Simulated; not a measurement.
Relaxation of LaCl3 (intended: SMILES [Cl][La]([Cl])[Cl]; all coordinates scaled by 0.88). Method: PBE/def2-TZVP with def2 ECPs, restricted as run.

Input:
```yaml
crystal:
  periodic: [false, false, false]
  atoms:
    - { symbol: La, position_ang: [0.2616, -0.2715, -0.8575] }
    - { symbol: Cl, position_ang: [-1.6247, -0.8382, 0.1107] }
    - { symbol: Cl, position_ang: [-0.0117, 1.8158, -0.2376] }
    - { symbol: Cl, position_ang: [1.3748, -0.7061, 0.9844] }
basis:
  gaussian: { orbitals: def2-TZVP }
hamiltonian:
  xc: pbe
magnetization:
  spin_polarized: false
relax:
  f_tol: 0.004
  max_steps: 150
  escape_saddle: false
```

Output:

```
[...]
integrals: 0.09 GiB planned
1086 factors; their error is unknown
mean field: 0.52 GiB planned
mean field evaluation 1: about -38410.9722 eV, gradient 4.5e1 eV
mean field evaluation 2: about -38403.8021 eV, gradient 7.3e1 eV
mean field evaluation 4: about -38415.9463 eV, gradient 2.4e0 eV
mean field evaluation 8: about -38415.9519 eV, gradient 8.3e-2 eV
mean field -38415.95188616 eV, -1411.7601925491 hartree, gradient 3.6e-5 eV, S^2 0.000000; 0 other end points of the search recorded, 0 dependent functions left out
the calculation of the forces begins
reference -38415.95194194 eV, -1411.7601945990 hartree; 31, 31 occupied and 120, 120 virtual orbitals, 1086 factors
relax step   1: F+E_penalty+E_count = -38415.95188616 eV  Δ(F+E_penalty+E_count) = +0.000e0 eV  max|allowed force component| = 1.385e1 eV/Å  Δτ_max = 0.0000 Å  (25 SCF iters, accepted)
these checks for a lower state are left out or cut short: starts, cluster_reference, orbital_swaps, neighbouring_geometries, increment
integrals: 0.09 GiB planned
1086 factors; their error is unknown
mean field: 0.51 GiB planned
mean field evaluation 16: about -38418.8110 eV, gradient 3.7e1 eV
mean field -38419.80375903 eV, -1411.9017462660 hartree, gradient 7.9e-5 eV, S^2 0.000000; 0 other end points of the search recorded, 0 dependent functions left out
the calculation of the forces begins
reference -38419.80381364 eV, -1411.9017482730 hartree; 31, 31 occupied and 120, 120 virtual orbitals, 1086 factors
relax step   2: F+E_penalty+E_count = -38419.80375903 eV  Δ(F+E_penalty+E_count) = -3.852e0 eV  max|allowed force component| = 2.121e0 eV/Å  Δτ_max = 0.1953 Å  (30 SCF iters, accepted)
these checks for a lower state are left out or cut short: starts, cluster_reference, orbital_swaps, neighbouring_geometries, increment
integrals: 0.09 GiB planned
1086 factors; their error is unknown
mean field: 0.49 GiB planned
mean field -38420.45052859 eV, -1411.9255146089 hartree, gradient 2.3e-5 eV, S^2 0.000000; 0 other end points of the search recorded, 0 dependent functions left out
the calculation of the forces begins
reference -38420.45058382 eV, -1411.9255166387 hartree; 31, 31 occupied and 120, 120 virtual orbitals, 1086 factors
relax step   3: F+E_penalty+E_count = -38420.45052859 eV  Δ(F+E_penalty+E_count) = -6.468e-1 eV  max|allowed force component| = 6.580e-1 eV/Å  Δτ_max = 0.1945 Å  (32 SCF iters, accepted)
these checks for a lower state are left out or cut short: starts, cluster_reference, orbital_swaps, neighbouring_geometries, increment
integrals: 0.09 GiB planned
1086 factors; their error is unknown
mean field: 0.49 GiB planned
mean field evaluation 32: about -38420.7403 eV, gradient 1.3e-2 eV
mean field -38420.73601630 eV, -1411.9360060890 hartree, gradient 8.2e-5 eV, S^2 0.000000; 0 other end points of the search recorded, 0 dependent functions left out
the calculation of the forces begins
reference -38420.73607243 eV, -1411.9360081515 hartree; 31, 31 occupied and 120, 120 virtual orbitals, 1086 factors
relax step   4: F+E_penalty+E_count = -38420.73601630 eV  Δ(F+E_penalty+E_count) = -2.855e-1 eV  max|allowed force component| = 2.570e-1 eV/Å  Δτ_max = 0.1949 Å  (29 SCF iters, accepted)
these checks for a lower state are left out or cut short: starts, cluster_reference, orbital_swaps, neighbouring_geometries, increment
integrals: 0.08 GiB planned
1086 factors; their error is unknown
mean field: 0.48 GiB planned
mean field -38420.84189556 eV, -1411.9398970799 hartree, gradient 7.0e-5 eV, S^2 0.000000; 0 other end points of the search recorded, 0 dependent functions left out
the calculation of the forces begins
reference -38420.84195206 eV, -1411.9398991563 hartree; 31, 31 occupied and 120, 120 virtual orbitals, 1086 factors
relax step   5: F+E_penalty+E_count = -38420.84189556 eV  Δ(F+E_penalty+E_count) = -1.059e-1 eV  max|allowed force component| = 2.360e-1 eV/Å  Δτ_max = 0.1951 Å  (28 SCF iters, accepted)
these checks for a lower state are left out or cut short: starts, cluster_reference, orbital_swaps, neighbouring_geometries, increment
integrals: 0.08 GiB planned
1086 factors; their error is unknown
mean field: 0.48 GiB planned
mean field -38420.86980295 eV, -1411.9409226574 hartree, gradient 5.7e-5 eV, S^2 0.000000; 0 other end points of the search recorded, 0 dependent functions left out
the calculation of the forces begins
reference -38420.86985873 eV, -1411.9409247075 hartree; 31, 31 occupied and 120, 120 virtual orbitals, 1086 factors
relax step   6: F+E_penalty+E_count = -38420.86980295 eV  Δ(F+E_penalty+E_count) = -2.791e-2 eV  max|allowed force component| = 2.316e-2 eV/Å  Δτ_max = 0.2000 Å  (27 SCF iters, accepted)
these checks for a lower state are left out or cut short: starts, cluster_reference, orbital_swaps, neighbouring_geometries, increment
integrals: 0.08 GiB planned
1086 factors; their error is unknown
mean field: 0.47 GiB planned
mean field -38420.87034880 eV, -1411.9409427170 hartree, gradient 5.8e-5 eV, S^2 0.000000; 0 other end points of the search recorded, 0 dependent functions left out
the calculation of the forces begins
reference -38420.87040444 eV, -1411.9409447618 hartree; 31, 31 occupied and 120, 120 virtual orbitals, 1086 factors
relax step   7: F+E_penalty+E_count = -38420.87034880 eV  Δ(F+E_penalty+E_count) = -5.458e-4 eV  max|allowed force component| = 2.843e-3 eV/Å  Δτ_max = 0.0309 Å  (24 SCF iters, accepted)
these checks for a lower state are left out or cut short: starts, cluster_reference, orbital_swaps, neighbouring_geometries, increment
integrals: 0.08 GiB planned
1086 factors; their error is unknown
mean field: 0.47 GiB planned
mean field -38420.87038946 eV, -1411.9409442112 hartree, gradient 5.0e-5 eV, S^2 0.000000; 0 other end points of the search recorded, 0 dependent functions left out
the calculation of the forces begins
reference -38420.87044505 eV, -1411.9409462544 hartree; 31, 31 occupied and 120, 120 virtual orbitals, 1086 factors
relax step   8: F+E_penalty+E_count = -38420.87038946 eV  Δ(F+E_penalty+E_count) = -4.066e-5 eV  max|allowed force component| = 1.610e-3 eV/Å  Δτ_max = 0.0098 Å  (23 SCF iters, accepted)
integrals: 0.08 GiB planned
1086 factors; their error is unknown
mean field: 0.47 GiB planned
mean field evaluation 64: about -38420.8731 eV, gradient 7.1e-1 eV
mean field -38420.87038946 eV, -1411.9409442112 hartree, gradient 5.0e-5 eV, S^2 0.000000; 1 other end points of the search recorded, 0 dependent functions left out
the calculation of the forces begins
reference -38420.87044505 eV, -1411.9409462544 hartree; 31, 31 occupied and 120, 120 virtual orbitals, 1086 factors
Total energy: -38420.87044505 eV, -1411.9409462544 hartree
Atom 0 at     0.117596    -0.122039    -0.385328 Å, force    -0.000539     0.000511     0.001610 eV/Å
Atom 1 at    -2.207809    -1.270091    -0.118250 Å, force     0.001321     0.000518    -0.000413 eV/Å
Atom 2 at     0.067936     2.474881    -0.609779 Å, force     0.000119    -0.001444    -0.000151 eV/Å
Atom 3 at     2.022276    -1.082751     1.113357 Å, force    -0.000901     0.000416    -0.001046 eV/Å
Dipole moment:     0.222679    -0.231082    -0.729638 e Å
```

Vibrations at the relaxed geometry, end of the output:

```
these checks for a lower state are left out or cut short: stability, starts, cluster_reference, orbital_swaps, neighbouring_geometries, increment
integrals: 0.08 GiB planned
1086 factors; their error is unknown
mean field: 0.47 GiB planned
mean field -38420.87037023 eV, -1411.9409435045 hartree, gradient 1.6e-6 eV, S^2 0.000000; 0 other end points of the search recorded, 0 dependent functions left out
the calculation of the forces begins
reference -38420.87042582 eV, -1411.9409455476 hartree; 31, 31 occupied and 120, 120 virtual orbitals, 1086 factors
Total energy: -38420.87044506 eV, -1411.9409462545 hartree
Atom 0 at     0.117596    -0.122039    -0.385328 Å, force    -0.000496     0.000500     0.001626 eV/Å
Atom 1 at    -2.207809    -1.270091    -0.118250 Å, force     0.001318     0.000511    -0.000406 eV/Å
Atom 2 at     0.067936     2.474881    -0.609779 Å, force     0.000109    -0.001423    -0.000159 eV/Å
Atom 3 at     2.022276    -1.082751     1.113357 Å, force    -0.000931     0.000412    -0.001061 eV/Å
Dipole moment:     0.222672    -0.231083    -0.729640 e Å
Vibrations: 37.09 70.69 70.69 306.74 323.30 323.31 cm⁻¹, zero-point energy 0.070164 eV
```

Outcome: the intended bonds are there; minimum. Spin–orbit coupling is left out, which matters for heavy atoms. Bonds are judged by distance (1.2 times the sum of covalent radii, 1.32 for bridging hydrogen, 1.5 where pieces are held stiffly; atoms across a flat four-ring of two O, N, S or halogen bridges, and doubly bridged s-block atoms, are not joined).
